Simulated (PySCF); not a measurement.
C4H11O (SMILES CC[OH+]CC), charge +1, singlet, at a GFN2-xTB geometry; PBE/6-31G, IEF-PCM(toluene) in PySCF.

Here is a job for PySCF.
```python
from pyscf import gto, scf, dft, solvent

mol = gto.Mole()
mol.atom = '''
    C    -2.251226    0.060644    0.654158
    C    -0.920943   -0.601113    0.377398
    O    -0.191536    0.221435   -0.600405
    C     1.218157   -0.126310   -0.831763
    C     2.130349    0.358517    0.271323
    H    -2.835035   -0.574724    1.314062
    H    -2.815963    0.196978   -0.264523
    H    -2.124062    1.022907    1.146120
    H    -0.329212   -0.709364    1.289122
    H    -1.051169   -1.575769   -0.096491
    H    -0.235972    1.155345   -0.298927
    H     1.252524   -1.210570   -0.946162
    H     1.469226    0.340224   -1.787465
    H     1.919065   -0.122246    1.223189
    H     3.155987    0.116673    0.006455
    H     2.068872    1.438642    0.391154
'''
mol.basis = '6-31g'
mol.charge = 1
mol.spin = 0
mol.verbose = 4
mol.build()

mf = dft.RKS(mol)
mf.xc = 'pbe'
mf = mf.PCM()
mf.with_solvent.method = 'IEF-PCM'
mf.with_solvent.eps = 2.3741
mf.with_solvent.vdw_scale = 1.1
mf.kernel()
```

What the program printed (banner, timings and long lists left out):

```
PySCF version 2.14.0

[INPUT] verbose = 4
[INPUT] num. atoms = 16
[INPUT] num. electrons = 42
[INPUT] charge = 1
[INPUT] spin (= nelec alpha-beta = 2S) = 0
[INPUT] symmetry False subgroup None
[INPUT] Mole.unit = angstrom
[INPUT] Symbol           X                Y                Z      unit          X                Y                Z       unit  Magmom
[INPUT]  1 C     -2.251226000000   0.060644000000   0.654158000000 AA   -4.254200584500   0.114600551098   1.236179462193 Bohr   0.0
[INPUT]  2 C     -0.920943000000  -0.601113000000   0.377398000000 AA   -1.740330046335  -1.135938939916   0.713178859959 Bohr   0.0
[INPUT]  3 O     -0.191536000000   0.221435000000  -0.600405000000 AA   -0.361950582995   0.418451504393  -1.134601013819 Bohr   0.0
[INPUT]  4 C      1.218157000000  -0.126310000000  -0.831763000000 AA    2.301983106722  -0.238691306794  -1.571804270547 Bohr   0.0
[INPUT]  5 C      2.130349000000   0.358517000000   0.271323000000 AA    4.025776159741   0.677498941001   0.512726161295 Bohr   0.0
[INPUT]  6 H     -2.835035000000  -0.574724000000   1.314062000000 AA   -5.357439703556  -1.086070957215   2.483217290698 Bohr   0.0
[INPUT]  7 H     -2.815963000000   0.196978000000  -0.264523000000 AA   -5.321398846909   0.372234472565  -0.499876023648 Bohr   0.0
[INPUT]  8 H     -2.124062000000   1.022907000000   1.146120000000 AA   -4.013895451596   1.933014080900   2.165852905887 Bohr   0.0
[INPUT]  9 H     -0.329212000000  -0.709364000000   1.289122000000 AA   -0.622120516920  -1.340503682626   2.436087521152 Bohr   0.0
[INPUT] 10 H     -1.051169000000  -1.575769000000  -0.096491000000 AA   -1.986421520633  -2.977771845580  -0.182341563485 Bohr   0.0
[INPUT] 11 H     -0.235972000000   1.155345000000  -0.298927000000 AA   -0.445922453066   2.183285629386  -0.564890161238 Bohr   0.0
[INPUT] 12 H      1.252524000000  -1.210570000000  -0.946162000000 AA    2.366927324445  -2.287645754615  -1.787987049471 Bohr   0.0
[INPUT] 13 H      1.469226000000   0.340224000000  -1.787465000000 AA    2.776434755090   0.642930181004  -3.377819307246 Bohr   0.0
[INPUT] 14 H      1.919065000000  -0.122246000000   1.223189000000 AA    3.626507265238  -0.231011459824   2.311492208581 Bohr   0.0
[INPUT] 15 H      3.155987000000   0.116673000000   0.006455000000 AA    5.963951082688   0.220480016131   0.012198182134 Bohr   0.0
[INPUT] 16 H      2.068872000000   1.438642000000   0.391154000000 AA    3.909601466781   2.718639371297   0.739173932528 Bohr   0.0

nuclear repulsion = 200.975029162938
number of shells = 47
number of NR pGTOs = 154
number of NR cGTOs = 67
basis = 6-31g
ecp = {}

******** <class 'pyscf.solvent._attach_solvent.PCMRKS'> ********
method = PCMRKS
initial guess = minao
damping factor = 0
level_shift factor = 0
DIIS = <class 'pyscf.scf.diis.CDIIS'>
diis_start_cycle = 1
diis_space = 8
diis_damp = 0
SCF conv_tol = 1e-09
SCF conv_tol_grad = None
SCF max_cycles = 50
direct_scf = True
direct_scf_tol = 1e-13
XC library pyscf.dft.libxc version 7.1.2
    S. Lehtola, C. Steigemann, M. J. T. Oliveira, and M. A. L. Marques,  SoftwareX 7, 1–5 (2018)
XC functionals = pbe
    J. P. Perdew, K. Burke, and M. Ernzerhof,  Phys. Rev. Lett. 77, 3865 (1996)
    J. P. Perdew, K. Burke, and M. Ernzerhof,  Phys. Rev. Lett. 78, 1396 (1997)
    J. P. Perdew, K. Burke, and M. Ernzerhof,  Phys. Rev. Lett. 77, 3865 (1996)
    J. P. Perdew, K. Burke, and M. Ernzerhof,  Phys. Rev. Lett. 78, 1396 (1997)
radial grids:
    Treutler-Ahlrichs [JCP 102, 346 (1995); DOI:10.1063/1.469408] (M4) radial grids

becke partition: Becke, JCP 88, 2547 (1988); DOI:10.1063/1.454033
pruning grids: <function nwchem_prune>
grids dens level: 3
symmetrized grids: False
atomic radii adjust function: <function treutler_atomic_radii_adjust>
small_rho_cutoff = 0
******** <class 'pyscf.solvent.pcm.PCM'> (In testing) ********

WARN: PCM is an experimental feature. It is still in testing.
Features and APIs may be changed in the future.

lebedev_order = 29 (302 grids per sphere)
eps = 2.3741
frozen = False
Set gradient conv threshold to 3.16228e-05
Initial guess from minao.
tot grids = 178448
PCM E_diel = -0.000559294169311767
Solvent Energy = -0.000559294169311767
init E= -234.081975212883
  HOMO = -0.346504328716674  LUMO = -0.0142572919913586  gap/eV = 9.04090
PCM E_diel = -0.0637735920230547
Solvent Energy = -0.0637735920230547
cycle= 1 E= -233.60870958078  delta_E= 0.473  |g|= 0.472  |ddm|= 3.25
  HOMO = -0.340634804866054  LUMO = -0.0742947109721055  gap/eV = 7.24748
PCM E_diel = -0.0612915667879829
Solvent Energy = -0.0612915667879829
cycle= 2 E= -233.570006759358  delta_E= 0.0387  |g|= 0.616  |ddm|= 0.997
  HOMO = -0.379674506812902  LUMO = -0.0905866633793666  gap/eV = 7.86648
PCM E_diel = -0.0605005859397685
Solvent Energy = -0.0605005859397685
cycle= 3 E= -233.666289829238  delta_E= -0.0963  |g|= 0.0615  |ddm|= 0.555
  HOMO = -0.377433994949628  LUMO = -0.0850800879891118  gap/eV = 7.95536
PCM E_diel = -0.0609104620145419
Solvent Energy = -0.0609104620145419
cycle= 4 E= -233.666921279261  delta_E= -0.000631  |g|= 0.0386  |ddm|= 0.0835
  HOMO = -0.377770291633685  LUMO = -0.0851273055667803  gap/eV = 7.96322
PCM E_diel = -0.0609706592620778
Solvent Energy = -0.0609706592620778
cycle= 5 E= -233.667215483636  delta_E= -0.000294  |g|= 0.00301  |ddm|= 0.0262
  HOMO = -0.377454668365357  LUMO = -0.0848748620431374  gap/eV = 7.96150
PCM E_diel = -0.0609668464556003
Solvent Energy = -0.0609668464556003
cycle= 6 E= -233.667217355294  delta_E= -1.87e-06  |g|= 0.00169  |ddm|= 0.00519
  HOMO = -0.377578010182104  LUMO = -0.0850384174470429  gap/eV = 7.96041
PCM E_diel = -0.0609531728333933
Solvent Energy = -0.0609531728333933
cycle= 7 E= -233.667218114636  delta_E= -7.59e-07  |g|= 0.000195  |ddm|= 0.00198
  HOMO = -0.377562757413815  LUMO = -0.0850254221587878  gap/eV = 7.96035
PCM E_diel = -0.0609551400260425
Solvent Energy = -0.0609551400260425
cycle= 8 E= -233.66721812724  delta_E= -1.26e-08  |g|= 2.01e-05  |ddm|= 0.000296
  HOMO = -0.377563599627257  LUMO = -0.0850263630512667  gap/eV = 7.96034
PCM E_diel = -0.0609551364815748
Solvent Energy = -0.0609551364815748
cycle= 9 E= -233.667218127308  delta_E= -6.76e-11  |g|= 1.31e-05  |ddm|= 3.15e-05
  HOMO = -0.377564850349075  LUMO = -0.0850273360184712  gap/eV = 7.96035
PCM E_diel = -0.0609550903933015
Solvent Energy = -0.0609550903933015
Extra cycle  E= -233.667218127258  delta_E= 5.01e-11  |g|= 1.9e-05  |ddm|= 3.02e-05
converged SCF energy = -233.667218127258
```
